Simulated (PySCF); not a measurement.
Al(F)(OH)2(OH2) (AlFH4O3), SMILES O.[OH][Al]([OH])[F] (of its parts, which are bonded in the computed structure), neutral, multiplicity 1.

Coordinates come from a B3LYP-D3(BJ)/def2-SVP optimisation. The structure was generated by enumeration; whether it is a known compound was not checked. One conformer was computed; it need not be the lowest.

Calculation: C-PCM-ωB97X/def2-SVP (PySCF 2.14.0).

The values are the electrostatic part of the solvation free energy, E(continuum) − E(gas) at the gas-phase geometry, in a cavity of scaled van der Waals radii (PySCF's table); cavitation and dispersion terms are not included. A continuum can't describe solvent molecules that bind to the metal. In vacuum the orbital gap is 13.23 eV. The dipole moment in vacuum is 2.41 D.

```tsv
solvent	ε	ΔG(elec) (kcal/mol)	dipole (D)	gap (eV)
water	78.36	-15.2	2.68	13.66
tetrahydrofuran	7.43	[?]	[?]	[?]
ethylethanoate	5.99	-12.7	2.64	13.62
```

Q: What belongs in the gaps? (The exact figures need the calculation; the answer reports its results.)

A: 
- tetrahydrofuran, ΔG(elec) (kcal/mol): -13.2
- tetrahydrofuran, dipole (D): 2.64
- tetrahydrofuran, gap (eV): 13.63
